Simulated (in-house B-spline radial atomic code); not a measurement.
## Po II (Po+): [Xe] 4f14 5d10 6s2 6p3

Computed with an all-electron radial atomic-structure program (B-spline basis): Dirac-Kohn-Sham PBEsol, spherical fractional occupations, Fermi nucleus of rms radius 5.5628 fm.

Z_r = [3n² - l(l+1)]/(2<r>); Z_e = n√(-2ε); the last column is Slater's effective charge. Values are occupation-weighted means over j. An effective charge above Z reflects the relativistic contraction of the inner shells.

| shell | electrons | ε (eV) | <r> (bohr) | Z_r | Z_e | Slater |
| --- | --- | --- | --- | --- | --- | --- |
| 1s | 2 | -93012 | 0.01555 | 96.49 | 82.68 | 83.70 |
| 2s | 2 | -16780 | 0.0647 | 92.74 | 70.24 | 79.85 |
| 2p | 6 | -14504 | 0.05903 | 84.70 | 65.30 | 79.85 |
| 3s | 2 | -4078.3 | 0.1682 | 80.26 | 51.94 | 72.75 |
| 3p | 6 | -3418.8 | 0.1699 | 73.59 | 47.56 | 72.75 |
| 3d | 10 | -2684.7 | 0.1551 | 67.68 | 42.14 | 62.85 |
| 4s | 2 | -954.48 | 0.3701 | 64.85 | 33.50 | 56.25 |
| 4p | 6 | -735.37 | 0.3938 | 58.41 | 29.41 | 56.25 |
| 4d | 10 | -465.91 | 0.4146 | 50.65 | 23.41 | 44.85 |
| 4f | 14 | -181.01 | 0.4296 | 41.90 | 14.59 | 33.45 |
| 5s | 2 | -179.69 | 0.8101 | 46.29 | 18.17 | 26.35 |
| 5p | 6 | -116.43 | 0.9177 | 39.78 | 14.63 | 26.35 |
| 5d | 10 | -41.594 | 1.175 | 29.36 | 8.74 | 12.85 |
| 6s | 2 | -24.938 | 2.018 | 26.76 | 8.12 | 7.30 |
| 6p | 3 | -13.201 | 2.606 | 20.34 | 5.91 | 7.30 |

The least bound orbital is 6p3/2 at -12.26 eV, and it is also the most diffuse (<r> = 2.707 bohr).

Spin-orbit splittings of the orbital energies (j = l + 1/2 above j = l - 1/2 when positive): 2p 2455 eV, 3p 551.5 eV, 3d 116.5 eV, 4p 136.9 eV, 4d 25.55 eV, 4f 5.979 eV, 5p 27.22 eV, 5d 3.457 eV, 6p 2.836 eV.

For the 1s electron the small component carries 10.3 % of the norm, the zero-frequency Breit interaction raises the level by 372.9 eV, self-energy by 244.5 eV, and vacuum polarisation lowers it by 53.79 eV.

The calculation behind this took 1.2 s of wall time on one thread (processor not recorded).
